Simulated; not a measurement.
A set of 12 reactions (group exchange), with CCSD(T)/CBS values in kJ/mol:

```json
{"reaction": "`O[SiH](F)S[SiH2]Cl` + `C=C` → `C=C[SiH](F)S[SiH2]Cl` + H₂O", "ΔE": "98.2"}
{"reaction": "`C=[C]([GeH3])[TeH]` + `[SiH3]C(Cl)Cl` → `[SiH3]C(Cl)(Cl)[TeH]` + `C=[CH][GeH3]`", "ΔE": "14.1"}
{"reaction": "`C=C[Se][Sn]([CH3])([CH3])[CH3]` + CH₃OH → `C=C[Se]CO` + `[CH3][SnH]([CH3])[CH3]`", "ΔE": "125.2"}
{"reaction": "`C[O][GeH]([CH3])[SH]` + `[SiH3]C1=CC1` → `[CH3][GeH]([SiH3])[SH]` + `COC1=CC1`", "ΔE": "99.1"}
{"reaction": "`C[Si](C)(C)[CH2][Ga]([F])[Cl]` + `BCl` → `C[Si](C)(C)CBCl` + `[F][GaH][Cl]`", "ΔE": "-8.0"}
{"reaction": "`C[NH][GeH]([F])[F]` + GeH₄ → `[F][GeH]([F])[GeH3]` + CH₃NH₂", "ΔE": "3.7"}
{"reaction": "`N[B]([SiH3])[GeH3]` + `CF` → `N[B]([GeH3])CF` + SiH₄", "ΔE": "-6.3"}
{"reaction": "`C[CH2][AlH][CH2]C` + `NC(F)[SiH3]` → `C[SiH2]C(N)F` + `C[CH2][AlH][CH3]`", "ΔE": "-63.8"}
{"reaction": "`CC(C)(C)CO` + `[CH3][InH2]` → `C[CH2][InH2]` + `CC(C)CO`", "ΔE": "24.1"}
{"reaction": "`N[B]([SiH3])[GeH3]` + BH₃ → `BB(N)[SiH3]` + GeH₄", "ΔE": "13.8"}
{"reaction": "`C[O][GeH]([Cl])[SeH]` + CH₄ → `C[O][GeH]([CH3])[SeH]` + HCl", "ΔE": "88.1"}
{"reaction": "`[NH2][GeH2][CH]=S` + `C=C[SiH2]N` → `N[SiH2][GeH2][NH2]` + `C=CC=S`", "ΔE": "-19.0"}
```

Computed with an electronic-structure code on PBE0-D4/def2-TZVP structures; ΔE is electronic, products minus reactants. CBS: MP2 limit from def2 TZ/QZ plus the TZ coupled-cluster correction, frozen cores. This one scheme is used for every species. DFT in def2-TZVPP. B3LYP here is the variant with VWN-RPA as its local correlation; programs differ in this. Elements past krypton have def2 core potentials. For Ga, Ge, In, Se, Sn, Te outer-core shells are correlated without core-valence functions, which leaves a few kJ/mol of doubt a bond. Scalar relativity is left out up to krypton. One conformer a species, not always the lowest.

Question: Give the mean, mean absolute and largest difference (level minus CCSD(T)/CBS, kJ/mol) for: PBE-D4, r2SCAN-D4, PBE0-D4, B3LYP-D4, ωB97X-V, ωB97M-V, PBE0, B3LYP, HF/def2-TZVPP, MP2/def2-TZVPP, SCS-MP2/def2-TZVPP, CCSD(T)/def2-TZVPP, SCS-MP2/def2-QZVPP, HF/CBS(def2). (Best estimate.)

Answer: Computed: 
```tsv
level	mean	mean absolute	largest
PBE-D4	-9.2	11.5	-29.6
r2SCAN-D4	-5.3	8.3	-17.9
PBE0-D4	-6.5	8.7	-24.0
B3LYP-D4	-3.7	6.2	-12.7
ωB97X-V	-2.4	4.9	-11.4
ωB97M-V	-2.7	5.0	-10.6
PBE0	-7.2	10.0	-24.9
B3LYP	-4.8	10.2	-14.9
HF/def2-TZVPP	3.8	9.4	25.8
MP2/def2-TZVPP	1.7	2.9	6.8
SCS-MP2/def2-TZVPP	2.4	4.1	8.4
CCSD(T)/def2-TZVPP	-0.2	2.7	-10.7
SCS-MP2/def2-QZVPP	2.5	3.2	9.9
HF/CBS(def2)	3.7	9.9	26.6
```

The largest T1 diagnostic in the set is 0.016, for `C=CC=S` (customary mark 0.02).

CCSD(T)/CBS is a level of theory with its own doubt, and the functionals carry their triple-zeta basis error, so these figures describe this set and don't rank the functionals.

Wall-clock times of runs on species here (2 to 19 atoms): PBE-D4/def2-TZVPP single point (46 runs), 0.25 to 19 s each on 2 to 4 threads, plus one NVIDIA H100 GPU for 8 of the runs; B97M-V/def2-TZVPP single point (32 runs), 0.55 to 23 s each on 2 to 4 threads, plus one NVIDIA H100 GPU for 4 of the runs; wB97M-V/def2-TZVPP single point (46 runs), 0.55 to 27 s each on 2 to 4 threads, plus one NVIDIA H100 GPU for 8 of the runs; PBE0-D4/def2-TZVP vibrational analysis (28 runs), 0.8 s to 8.1 min each on 2 to 4 threads, plus one NVIDIA H100 GPU for one of the runs. They ran on various AMD EPYC, Arm Neoverse and Intel Xeon processors (where recorded). Some hosts and some GPUs were shared, so the times are rough. The program was a development build.
